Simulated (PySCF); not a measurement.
Changes within a family of molecules, several properties at once.

PySCF, PBE0/def2-SVPD, density fitting, gas phase; each molecule at its own PBE0-D3(BJ)/def2-SVP geometry, one conformer. Singlet excitations by full TDDFT with frozen cores and triplets by Tamm–Dancoff TDDFT. 

Reference: `C[NH2]->[In]([CH3])([CH3])[CH3]`, with HOMO energy -6.48 eV, LUMO energy -0.23 eV, lowest singlet excitation 5.34 eV, lowest triplet excitation 5.16 eV, mean polarisability 101.5 au and dipole moment 4.11 D.

Changes against it:

| molecule | Δ HOMO energy (eV) | Δ LUMO energy (eV) | Δ lowest singlet excitation (eV) | Δ lowest triplet excitation (eV) | Δ mean polarisability (au) | Δ dipole moment (D) |
| --- | --- | --- | --- | --- | --- | --- |
| CC(C)=[O]->[In]([CH3])([CH3])[CH3] | +0.03 | -1.26 | -1.31 | -1.23 | +17.5 | +0.99 |
| [CH3][In]([CH3])([CH3])<-[AsH3] | -0.26 | -0.09 | +0.12 | +0.10 | +13.3 | -1.58 |
| C[N](C)(C)->[In]([CH3])([CH3])[CH3] | -0.04 | +0.25 | +0.29 | +0.19 | +22.8 | -0.43 |

Rows whose labels were lost:

```json
{"row": "P", "Δ HOMO energy (eV)": "-0.12", "Δ LUMO energy (eV)": "-0.12", "Δ lowest singlet excitation (eV)": "-0.11", "Δ lowest triplet excitation (eV)": "-0.36", "Δ mean polarisability (au)": "+31.2", "Δ dipole moment (D)": "-0.64"}
{"row": "Q", "Δ HOMO energy (eV)": "-0.13", "Δ LUMO energy (eV)": "+0.19", "Δ lowest singlet excitation (eV)": "+0.30", "Δ lowest triplet excitation (eV)": "+0.15", "Δ mean polarisability (au)": "+23.9", "Δ dipole moment (D)": "-0.66"}
```

Problem. Which row belongs to which of `C[S](C)->[In]([CH3])([CH3])[CH3]` and `C[Se](C)->[In]([CH3])([CH3])[CH3]`?

Solution. P = `C[Se](C)->[In]([CH3])([CH3])[CH3]` and Q = `C[S](C)->[In]([CH3])([CH3])[CH3]`. P and Q are told apart most clearly by the mean polarisability (+31.2 against +23.9 au); Q lies nearest to the labelled row of `C[N](C)(C)->[In]([CH3])([CH3])[CH3]`.

Cost: 6 timed runs behind this (TDDFT PBE0/def2-SVPD; inputs of 17 to 26 atoms) took 42 s to 2.6 min of wall time each (median 91 s), on one thread of various Arm Neoverse and Intel Xeon processors. The hosts were shared with other jobs, which can slow a run.
